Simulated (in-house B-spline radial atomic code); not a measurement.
Successive ionisation energies of fermium; each step leads to the configuration of the next row (after the last: [Ar] 3d3/2(4) 3d5/2(2)). Dirac energy differences include first-order Breit, QED and recoil terms. NIST's values go from ground level to ground level; the uncertainty of those that are theory runs from under 0.1 % in few-electron ions to several per cent in heavy many-electron ones. Computed with a radial B-spline atomic code at the basis-set limit: Dirac-Hartree-Fock, jj configuration that fills j = l - 1/2 first, finite nuclei.

A number in brackets counts the electrons of a j subshell.

```json
{"ion": "Fm63+", "configuration": "[Kr] 4d3/2(1)", "ionisation energy (eV)": "4244.8", "tabulated value (eV)": "4245", "computed minus tabulated (eV)": "0", "highest orbital": "4d3/2", "largest mean radius (bohr)": "0.2791"}
{"ion": "Fm64+", "configuration": "[Ar] 3d10 4s2 4p6", "ionisation energy (eV)": "4586.1", "tabulated value (eV)": "4586", "computed minus tabulated (eV)": "0", "highest orbital": "4p3/2", "largest mean radius (bohr)": "0.27798"}
{"ion": "Fm65+", "configuration": "[Ar] 3d10 4s2 4p1/2(2) 4p3/2(3)", "ionisation energy (eV)": "4669.7", "tabulated value (eV)": "4670", "computed minus tabulated (eV)": "0", "highest orbital": "4p3/2", "largest mean radius (bohr)": "0.27681"}
{"ion": "Fm66+", "configuration": "[Ar] 3d10 4s2 4p1/2(2) 4p3/2(2)", "ionisation energy (eV)": "?", "tabulated value (eV)": "?", "computed minus tabulated (eV)": "?", "highest orbital": "?", "largest mean radius (bohr)": "?"}
{"ion": "Fm67+", "configuration": "[Ar] 3d10 4s2 4p1/2(2) 4p3/2(1)", "ionisation energy (eV)": "?", "tabulated value (eV)": "?", "computed minus tabulated (eV)": "?", "highest orbital": "?", "largest mean radius (bohr)": "?"}
{"ion": "Fm68+", "configuration": "[Ar] 3d10 4s2 4p1/2(2)", "ionisation energy (eV)": "5417.7", "tabulated value (eV)": "5420", "computed minus tabulated (eV)": "-2", "highest orbital": "4p1/2", "largest mean radius (bohr)": "0.25295"}
{"ion": "Fm69+", "configuration": "[Ar] 3d10 4s2 4p1/2(1)", "ionisation energy (eV)": "5515.5", "tabulated value (eV)": "5510", "computed minus tabulated (eV)": "6", "highest orbital": "4p1/2", "largest mean radius (bohr)": "0.25218"}
{"ion": "Fm70+", "configuration": "[Ar] 3d10 4s2", "ionisation energy (eV)": "5763.5", "tabulated value (eV)": "5760", "computed minus tabulated (eV)": "4", "highest orbital": "4s1/2", "largest mean radius (bohr)": "0.25142"}
{"ion": "Fm71+", "configuration": "[Ar] 3d10 4s1", "ionisation energy (eV)": "?", "tabulated value (eV)": "?", "computed minus tabulated (eV)": "?", "highest orbital": "?", "largest mean radius (bohr)": "?"}
{"ion": "Fm72+", "configuration": "[Ar] 3d10", "ionisation energy (eV)": "9194.8", "tabulated value (eV)": "9200", "computed minus tabulated (eV)": "-5", "highest orbital": "3d5/2", "largest mean radius (bohr)": "0.1367"}
{"ion": "Fm73+", "configuration": "[Ar] 3d3/2(4) 3d5/2(5)", "ionisation energy (eV)": "9383.8", "tabulated value (eV)": "9370", "computed minus tabulated (eV)": "14", "highest orbital": "3d5/2", "largest mean radius (bohr)": "0.13614"}
{"ion": "Fm74+", "configuration": "[Ar] 3d3/2(4) 3d5/2(4)", "ionisation energy (eV)": "9574.4", "tabulated value (eV)": "9570", "computed minus tabulated (eV)": "4", "highest orbital": "3d5/2", "largest mean radius (bohr)": "0.1356"}
{"ion": "Fm75+", "configuration": "[Ar] 3d3/2(4) 3d5/2(3)", "ionisation energy (eV)": "9766.5", "tabulated value (eV)": "9770", "computed minus tabulated (eV)": "-4", "highest orbital": "3d5/2", "largest mean radius (bohr)": "0.13505"}
```

Task: Fill in the row of Fm66+.

Result: ionisation energy (eV): 4753.8; tabulated value (eV): 4760; computed minus tabulated (eV): -6; highest orbital: 4p3/2; largest mean radius (bohr): 0.27578.

Task: Fill in the row of Fm67+.

Result: ionisation energy (eV): 4838.3; tabulated value (eV): 4840; computed minus tabulated (eV): -2; highest orbital: 4p3/2; largest mean radius (bohr): 0.27476.

Task: Fill in the row of Fm71+.

Result: ionisation energy (eV): 5859.9; tabulated value (eV): 5860; computed minus tabulated (eV): 0; highest orbital: 4s1/2; largest mean radius (bohr): 0.2505.

Task: Where is the largest jump?

Result: From Fm71+ to Fm72+, by a factor of 1.57 (5859.9 to 9194.8 eV); the highest orbital goes from 4s1/2 to 3d5/2.

Time and hardware: 14 timed runs behind this took 0.23 to 0.83 s of wall time each (median 0.47 s), on one thread (processor not recorded).
